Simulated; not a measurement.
Consider the ligand exchange at a Zn–C bond: `[CH3][Zn][CH](F)S` + NH₃ → `[CH3][Zn][NH2]` + `FCS`.

Calculated with an electronic-structure code (gas phase, PBE0-D4/def2-TZVP geometries, no zero-point term in ΔE). CBS: MP2 limit from def2 TZ/QZ plus the TZ coupled-cluster correction, frozen cores. This one scheme is used for every species. DFT in def2-TZVPP. Scalar relativity is left out up to krypton. One conformer a species, not always the lowest.

| species | CAM-B3LYP energy (Eh) |
| --- | --- |
| `[CH3][Zn][CH](F)S` | -2356.77226 |
| NH₃ | -56.55755 |
| `[CH3][Zn][NH2]` | -1875.37411 |
| `FCS` | -537.97365 |

**Question.** Work out ΔE.

**Answer.** ΔE = (-1875.37411) + (-537.97365) − (-2356.77226) − (-56.55755) = -0.01795 Eh = -0.49 eV. CCSD(T)/CBS gives -0.43 eV.

Largest T1 diagnostic among the species: 0.014.

At CCSD(T), def2-SVP lies +0.05 eV from the extrapolated value and def2-TZVPP −0.02 eV. Leaving LDA and LC-ωPBE aside and taking each functional with its dispersion term where it has one, the values, not all of them listed here, spread over 0.14 eV, from B2PLYP to revPBE-D4.

Wall times of runs on species here (4 to 10 atoms): CCSD(T)/def2-SVP single point (2 runs), 0.51 to 0.75 s each on 2 threads; PBE0-D4/def2-TZVP vibrational analysis (4 runs), 7.5 s to 2.4 min each on 2 to 4 threads. They ran on various AMD EPYC, Arm Neoverse and Intel Xeon processors. The hosts were shared with other jobs. The program was a development build.
